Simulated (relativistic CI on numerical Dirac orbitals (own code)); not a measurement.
## Cn87+: sensitivity of the levels to the model

Base calculation: Dirac-Coulomb-Breit CI, orbitals from a KLI potential per configuration, model QED (radiative potential, 1s self-energy scaled to tabulated hydrogen-like ionisation energies up to Z = 110 and extrapolated), unscaled Slater integrals.

Configurations in the expansion (outside the closed core [Ne]): 3s2 3p6 3d7, 3s2 3p5 3d8, 3s2 3p4 3d9, 3s 3p6 3d8, 3p6 3d9, 3s2 3p6 3d6 4s, 3s 3p5 3d9, 3s2 3p6 3d6 4p, 3s2 3p6 3d6 4d, 3s2 3p4 3d8 4s, 3s2 3p5 3d7 4s, 3s2 3p6 3d6 4f, 3s2 3p6 3d5 4s2, 3s2 3p4 3d8 4p, 3s2 3p5 3d7 4p, 3s2 3p6 3d5 4s 4p, 3s2 3p4 3d8 4d, 3s 3p5 3d8 4s, 3s2 3p6 3d5 4s 4d, 3s2 3p5 3d7 4d, 3s2 3p6 3d6 5s, 3s2 3p6 3d5 4p2, 3s2 3p5 3d6 4s2, 3s2 3p5 3d7 4f, 3s2 3p6 3d6 5p, 3s 3p6 3d7 4s, 3s2 3p6 3d6 5d, 3s2 3p6 3d6 5f, 3s 3p5 3d8 4d, 3s 3p6 3d7 4p, 3p6 3d8 4s, 3s2 3p5 3d7 5s, 3p6 3d8 4p, 3p6 3d7 4s2. Levels of other configurations are missing.

Variants: (1) P86 correlation estimate; (2) QED terms removed. Shifts of the energy above 3s2 3p6 3d7 4F_9/2, in eV, for the lowest level and the first level of each name with at least 55 % of one term (blank where a level changes its place among those of its configuration and J or its character, or is not in the variant):

```csv
Level,Base,Δ(1),Δ(2)
3s2 3p6 3d7 4F_9/2,0.00,0.00,0.00
3s2 3p6 3d7 4F_7/2,482.74,0.00,-0.94
3s2 3p6 3d7 2H_11/2,503.10,0.00,-0.94
3s2 3p6 3d7 2F_7/2,520.12,0.00,-0.93
3s2 3p6 3d7 2F_5/2,526.45,0.00,-0.93
3s2 3p6 3d7 2D_3/2,561.37,0.00,-0.92
3s2 3p6 3d7 4F_5/2,976.22,0.00,-1.87
3s2 3p5 3d8 4G°_11/2,1086.81,+0.40,+5.02
3s2 3p5 3d8 4F°_9/2,1118.22,+0.40,+5.03
3s2 3p5 3d8 2P°_1/2,1141.79,+0.40,+5.03
3s2 3p5 3d8 2P°_3/2,1168.89,+0.40,+5.04
3s2 3p5 3d8 4G°_9/2,1581.11,+0.40,+4.09
3s2 3p5 3d8 2H°_11/2,1611.90,+0.40,+4.10
3s2 3p5 3d8 2G°_9/2,1648.25,+0.40,+4.11
3s2 3p5 3d8 2F°_5/2,1671.82,+0.40,+4.12
3s2 3p5 3d8 4D°_1/2,2113.29,+0.40,+3.17
3s2 3p4 3d9 4F_9/2,2235.95,+0.76,+9.67
3s2 3p4 3d9 2P_1/2,2254.65,+0.76,+9.67
3s2 3p4 3d9 2D_5/2,2286.82,+0.76,+9.67
3s2 3p4 3d9 4P_1/2,2759.90,+0.76,+8.78
3s2 3p4 3d9 2D_3/2,2796.30,+0.76,+8.78
```

At this charge energies of transitions that change n are usually good to better than 1 %, and those within a shell (Δn = 0) to a few per cent.

Ionisation energy from the two ground configurations alone: base 12933.8 eV.

LS names give the leading component of a level, which can be under half, so a name can repeat, a term be missing and a line seem to break the LS rules.

Cost: 3 timed runs behind this took 14 to 17 s of wall time each, on one thread (processor not recorded).
